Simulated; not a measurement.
Input (PBE0/def2-TZVPD):

Input:
```yaml
crystal:
  periodic: [false, false, false]
  atoms:
    - {symbol: Mo, position_ang: [-0.00000000, -0.00000000, -0.03962015]}
    - {symbol: H, position_ang: [0.00000000, 0.00000000, 1.66404644]}
basis:
  gaussian:
    orbitals: def2-TZVPD
hamiltonian:
  xc: {name: PBE0}
total_charge: 1
magnetization: {spin_polarized: true, initial_magnetization: 4}
```

End of the output:

```
integrals: 0.01 GiB planned
429 factors; their error is unknown
mean field: 0.13 GiB planned
mean field evaluation 1: about -1858.0222 eV, gradient 2.8e1 eV
mean field evaluation 2: about -1858.2008 eV, gradient 2.7e1 eV
mean field evaluation 4: about -1861.3577 eV, gradient 1.4e0 eV
mean field evaluation 8: about -1861.4691 eV, gradient 1.9e-1 eV
mean field evaluation 16: about -1861.4692 eV, gradient 1.9e-5 eV
mean field -1861.46921214 eV, -68.4077317969 hartree, gradient 1.9e-5 eV, S^2 6.042837; 2 other end points of the search recorded, 0 dependent functions left out
reference -1861.46923381 eV, -68.4077325932 hartree; 9, 5 occupied and 40, 44 virtual orbitals, 429 factors
Total energy: -1861.46923381 eV, -68.4077325932 hartree
```

This state (charge 1, quintet) is run at the relaxed geometry of the species with charge 0 and multiplicity 4.
